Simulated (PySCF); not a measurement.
# Atomic charges against the basis set

Species: metadifluorobenzene, C₆H₄F₂.
SMILES with atom numbers: `[F:1][c:2]1[cH:3][cH:4][cH:5][c:6]([F:7])[cH:8]1` (hydrogens: H9 on C3; H10 on C4; H11 on C5; H12 on C8)

PBE0 throughout (PySCF), one geometry, spherical d and f functions. Isolated species at its PBE0-D3(BJ)/def2-SVP geometry, gas phase. Atoms taken as equivalent share a column and are averaged. The first 7 of 8 kinds of atom are listed.

Mulliken charges (e):

| basis | functions | F1/F7 | C2/C6 | C3/C5 | C4 | C8 | H9/H11 | H10 |
| --- | --- | --- | --- | --- | --- | --- | --- | --- |
| STO-3G | 44 | -0.066 | +0.110 | -0.121 | -0.076 | -0.138 | +0.091 | +0.090 |
| pcSseg-0 | 80 | -0.356 | +0.251 | -0.203 | -0.252 | -0.184 | +0.261 | +0.255 |
| 6-31G | 80 | -0.322 | +0.306 | -0.189 | -0.171 | -0.216 | +0.197 | +0.189 |
| 6-31G* | 120 | -0.319 | +0.445 | -0.260 | -0.161 | -0.346 | +0.191 | +0.188 |
| cc-pVDZ | 132 | -0.160 | +0.164 | -0.035 | +0.014 | -0.058 | +0.024 | +0.022 |
| def2-SVP | 132 | -0.200 | +0.281 | -0.076 | -0.017 | -0.140 | +0.034 | +0.039 |
| pcSseg-1 | 156 | -0.269 | +0.333 | -0.157 | -0.074 | -0.222 | +0.118 | +0.113 |
| aug-cc-pVDZ | 220 | -0.617 | +0.602 | +0.432 | +0.816 | +0.443 | -0.526 | -0.568 |
| 6-311+G(2d,p) | 240 | -0.314 | +0.109 | -0.055 | -0.083 | +0.096 | +0.125 | +0.119 |
| def2-TZVP | 272 | -0.181 | +0.278 | -0.191 | -0.110 | -0.248 | +0.135 | +0.134 |
| cc-pVTZ | 296 | -0.154 | +0.271 | -0.196 | -0.116 | -0.262 | +0.132 | +0.131 |
| IGLO-III | 320 | -0.233 | +0.280 | -0.153 | -0.075 | -0.178 | +0.115 | +0.103 |

IAO charges (e):

```csv
basis,functions,F1/F7,C2/C6,C3/C5,C4,C8,H9/H11,H10
STO-3G,44,-0.078,+0.153,-0.193,-0.124,-0.222,+0.144,+0.142
pcSseg-0,80,-0.229,+0.271,-0.206,-0.129,-0.235,+0.171,+0.164
6-31G,80,-0.244,+0.278,-0.203,-0.130,-0.231,+0.173,+0.166
6-31G*,120,-0.252,+0.309,-0.207,-0.124,-0.239,+0.164,+0.158
cc-pVDZ,132,-0.252,+0.310,-0.210,-0.127,-0.242,+0.166,+0.160
def2-SVP,132,-0.251,+0.308,-0.206,-0.123,-0.238,+0.164,+0.157
pcSseg-1,156,-0.258,+0.308,-0.208,-0.128,-0.238,+0.169,+0.163
aug-cc-pVDZ,220,-0.265,+0.313,-0.209,-0.130,-0.238,+0.171,+0.165
"6-311+G(2d,p)",240,-0.266,+0.313,-0.209,-0.129,-0.238,+0.171,+0.165
def2-TZVP,272,-0.266,+0.317,-0.211,-0.129,-0.240,+0.170,+0.164
cc-pVTZ,296,-0.263,+0.317,-0.212,-0.129,-0.242,+0.170,+0.164
IGLO-III,320,-0.266,+0.315,-0.210,-0.130,-0.239,+0.172,+0.165
```

Which scheme is steadiest as the basis changes?

Largest range over the bases for any column: IAO 0.19 e, Mulliken 1.07 e. IAO charges move least and Mulliken charges most, counted in e. Without the minimal STO-3G basis the ranges are IAO 0.05, Mulliken 1.07 e.

How much do the charges still move between the two largest bases, cc-pVTZ and IGLO-III?

At most, over all atoms: Mulliken 0.085 e, IAO 0.003 e.

What do the same runs give for the total energy, the frontier levels and the dipole moment?

```csv
basis,energy (Eh),HOMO (eV),LUMO (eV),μ (D)
STO-3G,-424.5989,-4.55,2.69,0.34
pcSseg-0,-429.2870,-7.56,-0.70,1.64
6-31G,-430.1588,-7.24,-0.34,1.67
6-31G*,-430.2523,-7.01,-0.21,1.26
cc-pVDZ,-430.2893,-7.16,-0.43,1.25
def2-SVP,-429.9436,-7.29,-0.55,1.34
pcSseg-1,-430.2171,-7.39,-0.68,1.42
aug-cc-pVDZ,-430.3153,-7.33,-0.72,1.40
"6-311+G(2d,p)",-430.3895,-7.34,-0.73,1.44
def2-TZVP,-430.4308,-7.31,-0.65,1.37
cc-pVTZ,-430.4129,-7.27,-0.60,1.32
IGLO-III,-430.4366,-7.33,-0.71,1.40
```

The dipole is fixed by the density alone, so its range of 1.33 D shows that the density itself changes with the basis, not only its division among atoms.

Timing: 12 timed runs behind this (inputs of 12 atoms) took 4.9 to 43 s of wall time each (median 16 s), on one thread (processor not recorded). For example: PBE0/STO-3G NMR shielding, 4.9 s; PBE0/6-31G NMR shielding, 9.9 s; PBE0/cc-pVDZ NMR shielding, 12 s; PBE0/aug-cc-pVDZ NMR shielding, 26 s; PBE0/6-311+G(2d,p) NMR shielding, 40 s; PBE0/IGLO-III NMR shielding, 43 s. This isn't a like-for-like benchmark.
